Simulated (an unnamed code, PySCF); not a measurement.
This unnamed-code input computes a CCSD(T)/cc-pVDZ energy:

Unnamed-code input:
```yaml
crystal:
  periodic: [false, false, false]
  atoms:
    - {symbol: F, position_ang: [-0.00000000, 0.00000000, -0.00000000]}
    - {symbol: F, position_ang: [1.21776579, 1.56516803, 1.50830038]}
    - {symbol: H, position_ang: [0.74820424, 0.96165073, 0.92671083]}
    - {symbol: F, position_ang: [-2.45524065, 0.31031914, 0.28839191]}
    - {symbol: H, position_ang: [-1.50851788, 0.19066236, 0.17719011]}
    - {symbol: F, position_ang: [0.62453268, 0.47153360, -2.36543644]}
    - {symbol: H, position_ang: [0.38371746, 0.28971370, -1.45334151]}
    - {symbol: F, position_ang: [0.61294219, -2.34702077, 0.56874415]}
    - {symbol: H, position_ang: [0.37659618, -1.44202679, 0.34944058]}
basis:
  gaussian:
    orbitals: cc-pVDZ
total_charge: -1
magnetization: {spin_polarized: false}
correlation: {method: ccsd_t, electrons: outside_noble_gas}
```

Q: Write an input for the same energy in PySCF and say what it gives.

A: 
```python
from pyscf import gto, scf, mp, cc as ccmod

mol = gto.M(
    atom='''
    F    -0.00000000    0.00000000   -0.00000000
    F     1.21776579    1.56516803    1.50830038
    H     0.74820424    0.96165073    0.92671083
    F    -2.45524065    0.31031914    0.28839191
    H    -1.50851788    0.19066236    0.17719011
    F     0.62453268    0.47153360   -2.36543644
    H     0.38371746    0.28971370   -1.45334151
    F     0.61294219   -2.34702077    0.56874415
    H     0.37659618   -1.44202679    0.34944058
    ''',
    basis='cc-pvdz',
    charge=-1,
    spin=0,
    verbose=4,
)

mf = scf.RHF(mol)
mf.conv_tol = 1e-10
mf.max_cycle = 100
mf.kernel()
mp2 = mp.MP2(mf, frozen=5).run()
cc = ccmod.CCSD(mf, frozen=5)
cc.max_cycle = 100
cc.kernel()
et = cc.ccsd_t()
print(f'E(CCSD(T)) = {cc.e_tot + et:.9f}')
```
It gives -500.71011 Eh, and the unnamed code -500.71011 Eh, a difference of 0.00 mEh.

It need not be the lowest isomer of its formula.
